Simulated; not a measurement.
Gas-phase electronic energies from the program, PBE0-D4/def2-TZVP geometries. CCSD(T)/CBS adds triple-zeta CCSD(T) − MP2 to the extrapolated MP2 energy (def2 sets, frozen cores). This one scheme is used for every species. Functionals use def2-TZVPP. Each species was taken in one conformer, which may not be the lowest.

Reaction (substitution at a C–B bond): `C#CBO` + `SS` → `C#CSS` + `BO`

| species | BLYP energy (Eh) |
| --- | --- |
| `C#CBO` | -178.09966 |
| `SS` | -797.60640 |
| `C#CSS` | -873.75282 |
| `BO` | -101.92281 |

Task: Work out ΔE.

Result: ΔE = (-873.75282) + (-101.92281) − (-178.09966) − (-797.60640) = 0.03043 Eh = +79.9 kJ/mol. CCSD(T)/CBS gives +86.5 kJ/mol.

Largest T1 diagnostic among the species: 0.015.

The D4 term adds −3.7 kJ/mol with B3LYP and −2.0 kJ/mol with PBE0; it sums over pairs of atoms, weighted by their polarisabilities, and B3LYP, whose exchange is more repulsive, gets the larger term. In def2-TZVPP, CCSD(T) changes the Hartree–Fock value by −10.9 kJ/mol (the triples alone add −3.5 kJ/mol) and MP2 changes it by −17.4 kJ/mol. Leaving LDA and LC-ωPBE aside and taking each functional with its dispersion term where it has one, the values, not all of them listed here, spread over 13.4 kJ/mol, from revPBE-D4 to B97M-V.

B3LYP here is the variant with VWN-RPA as its local correlation; programs differ in this.

Wall times of runs on species here (4 to 7 atoms): revPBE-D4/def2-TZVPP single point (4 runs), 0.55 to 2.9 s each; PBE0-D4/def2-TZVP vibrational analysis (4 runs), 11 s to 1.9 min each. They ran on 2 threads of Arm Neoverse N1 or Arm Neoverse V2 (where recorded). Some hosts were shared, so the times are rough. The program was a development build.
